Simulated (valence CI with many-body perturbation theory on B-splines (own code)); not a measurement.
Isoelectronic trend, 40 electrons, Nb+ to Md61+

Level of theory: valence CI with perturbative core correlation (CI+MBPT): four valence electrons over a frozen Dirac-Fock core [Kr], a basis of 9 s, 9 p, 10 d, 8 f, 5 g, 3 h, 1 i functions for each j, with the one-electron correlation potential Σ1, the two-electron term Σ2, the three-electron term Σ3, Breit, model QED; selected CI, second order for the rest, scaled by the run's own slope (own B-spline code, finite nucleus). Basis and details of the method differ along the sequence, and some ions are missing.

Excitation energies in eV above the lowest level of each ion. Labels name the leading LS component, so a column can jump where levels mix; a blank means that no level of the computed list carries the label, and where several do, the lowest of them is shown. The ionisation energies from NIST are mostly theoretical or semi-empirical. By estimate, terms of the open shell hold to 2 to 4 % up to charges of about 25 and to about 1 % beyond; near the neutral end and where shells cross, configurations can be misplaced by 0.1 to 0.6 eV.

| Ion | Lowest level | IE (eV) | IE, NIST (eV) | 4d4 3P_0 | 4d4 5D_2 | 4d4 5D_3 | 4d4 3F_4 | 4d4 3H_5 | 4d4 3F_3 | 4d4 3P_1 |
| --- | --- | --- | --- | --- | --- | --- | --- | --- | --- | --- |
| Nb+ | 4d4 5D_0 | 14.016 | 14.32 | 0.7275 | 0.05354 | 0.09824 | 1.047 | 1.213 | 0.9941 | 0.8054 |
| Pd6+ | 4d4 5D_0 | 101.77 | 101 ± 2 | 2.501 | 0.3014 | 0.5109 | 3.244 | 2.823 | 3.618 | 3.013 |
| Sb11+ | 4d4 5D_0 | 239.7 | 238 ± 2.5 | 3.612 | 1.013 | 1.507 |  | 4.598 | 6.095 | 4.815 |
| Ba16+ | 4d4 5D_0 | 423.56 | 422 ± 3 | 5.753 | 2.639 | 3.507 | 9.579 | 7.471 | 10.48 | 7.772 |
| Pm21+ | 4d4 3P_0 | 652.4 | 651 ± 4 | 0 | 5.522 | 6.733 | 6.751 | 12.09 | 14.40 | 12.56 |
| Dy26+ | 4d4 3P_0 | 925.88 | 924 ± 4 | 0 | 9.750 | 11.14 | 10.47 | 18.95 | 21.49 | 19.68 |
| Lu31+ | 4d4 3P_0 | 1244 | 1242 ± 4 | 0 | 15.40 | 16.83 | 15.53 | 28.64 | 31.41 | 29.67 |
| Os36+ | 4d4 3P_0 | 1607 | 1606 ± 5 | 0 | 22.70 | 39.83 | 22.29 | 41.78 | 24.14 | 43.14 |
| Tl41+ | 4d4 3P_0 | 2015.3 | 2014 ± 4 | 0 | 31.99 | 57.02 | 31.14 | 59.10 | 33.46 | 99.81 |
| Fr47+ | 4d4 3P_0 | 2565.6 | 2564 ± 4 | 0 | 46.39 | 84.34 | 45.06 | 86.54 | 47.91 | 142.4 |
| Cm56+ | 4d4 3P_0 | 3516.5 | 3515 ± 5 | 0 | 76.36 | 142.3 | 74.40 | 144.7 | 77.98 |  |
| Md61+ | 4d4 3P_0 | 4111 | 4109 ± 12 | 0 | 98.34 | 185.3 | 96.06 | 187.7 | 100.0 |  |

Q: Does the computed ground configuration or its J change in this range?

A: No, it stays 4d4 with J = 0; its leading component is 96 % 5D at the start and 62 % 3P at the end, where the leading jj configuration holds 100 %.

Shares of the ionisation energy in eV, for some of the ions:

```
  Ion     Σ1     Σ2        Σ3    Breit      QED
  Nb+  0.422  0.113  -0.00986  0.00660  0.00126
Sb11+   1.97   1.66    0.0416  -0.0428   0.0148
Pm21+   2.39   2.05    0.0709   -0.281   0.0403
Lu31+   2.67   2.30    0.0422   -0.742   0.0774
Tl41+   2.88   2.52   0.00531    -1.51    0.128
Cm56+   3.12   2.86   -0.0492    -3.39    0.222
```

Run times: 12 timed runs behind this took 1.9 to 8.9 min of wall time each (median 2.6 min), on one thread of various AMD EPYC, Arm Neoverse and Intel Xeon processors. The hosts were shared with other jobs.
